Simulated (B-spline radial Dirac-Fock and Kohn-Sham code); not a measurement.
## Rn⁷²⁺: eigenvalues, ΔSCF and the reference

System: Rn⁷²⁺, 1s2 2s2 2p6 3s2 3p2.

The density-functional columns are spherical, spin-unpolarised Dirac-Kohn-Sham results without Breit or QED terms: −ε is minus the orbital energy of the initial state and ΔSCF the difference of two total energies. The reference in the last column comes from Dirac-Fock energy differences between relaxed states, corrected for Breit and QED terms. All numbers are from a radial B-spline solver, in eV; a selection of levels is shown. The Kohn-Sham columns are given as differences from the reference. For the 1s level of heavy atoms much of the gap between ΔSCF and the reference is the Breit and QED part, -575.4 eV here; for other levels the error of the functional can be larger.

```
     level  LDA −ε − DF  LDA ΔSCF − DF  Dirac-Fock
    K (1s)       -184.8         +572.5    105061.1
   L1 (2s)       -205.9          -19.2     24377.7
L2 (2p1/2)       -130.7          +99.7     23727.4
L3 (2p3/2)       -156.8          +38.2     20936.4
   M1 (3s)        -53.9          +22.3      9832.9
 M2,3 (3p)        -60.1          +17.0      9120.5
```

Values without a named source are computed, but for edge energies of neutral atoms, which are taken from tables.
